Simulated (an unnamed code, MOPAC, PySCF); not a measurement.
Constitutional and geometric isomers with formula C2H7NO. Isolated molecules, 0 K electronic values unless said otherwise. One relaxed conformer stands for each flexible species; it need not be the lowest. Strings in code marks are SMILES.

Quantity: vertical ionisation energy (energy after one electron is removed minus that of the parent at the parent's geometry), in eV.

Level 1: frozen-core CCSD(T)/cc-pVTZ // B3LYP-D3(BJ)/def2-TZVP (unnamed code)
Level 2: PBE-D3(BJ)/def2-TZVP // B3LYP-D3(BJ)/def2-TZVP (PySCF)
Level 3: minus the HOMO energy of HF/3-21G // B3LYP-D3(BJ)/def2-TZVP (PySCF)
Level 4: minus the HOMO energy of PM7 // B3LYP-D3(BJ)/def2-TZVP (MOPAC)

```
species                                              level 1  level 2  level 3  level 4
---------------------------------------------------  -------  -------  -------  -------
`CNCO` (C–N–C–O torsion 171°, N–C–O–H torsion -49°)     9.24     8.87    10.10     9.47
```
